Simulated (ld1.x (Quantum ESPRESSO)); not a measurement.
# Plane-wave convergence, TM potential for astatine

At, norm-conserving Troullier–Martins (Kleinman–Bylander form), made with ld1.x (Quantum ESPRESSO) 7.5 (LDA (PZ), scalar-relativistic). Core [Xe] 4f14 5d10, reference 6s1 6p6. Waves: 6p (bound): rc 1.80 bohr; 6s (bound): rc 1.65 bohr. Local part: the s channel. Core correction: Bessel-smoothed model core, default radius (core density twice the valence density).

The pseudo-atom Hamiltonian at the reference potential is diagonalised in spherical Bessel functions j_l(qr) that vanish at 20 bohr, with q² up to the cutoff. All-electron valence levels (Ry): 6p -0.5485, 6s -1.5155.

How do the lowest levels (Ry) of each channel move with the cutoff, and are there ghosts?

```csv
cutoff (Ry),p #1,s #1,d #1,d #2,f #1,f #2,Σ f·Δε (mRy)
8,-0.5147,-1.4249,-0.0028,0.0824,0.1155,0.2406,293.4
15,-0.5197,-1.4917,-0.0051,0.0820,0.1155,0.2406,197.0
21,-0.5287,-1.4973,-0.0107,0.0812,0.1155,0.2406,136.9
35,-0.5470,-1.5135,-0.0131,0.0809,0.1155,0.2406,11.2
45,-0.5473,-1.5139,-0.0133,0.0809,0.1155,0.2406,9.2
60,-0.5482,-1.5151,-0.0136,0.0808,0.1155,0.2406,2.5
80,-0.5484,-1.5153,-0.0136,0.0808,0.1155,0.2406,1.2
110,-0.5485,-1.5155,-0.0137,0.0808,0.1155,0.2406,0.3
400,-0.5485,-1.5155,-0.0137,0.0808,0.1155,0.2406,0.0
```

Result: no extra level below or beside the all-electron valence levels (p, s, d, f tested); 10 mRy is reached at 40 Ry and 1 mRy at 90 Ry.

Timing: the run behind this needed 1.5 s of wall time on one thread (processor not recorded).
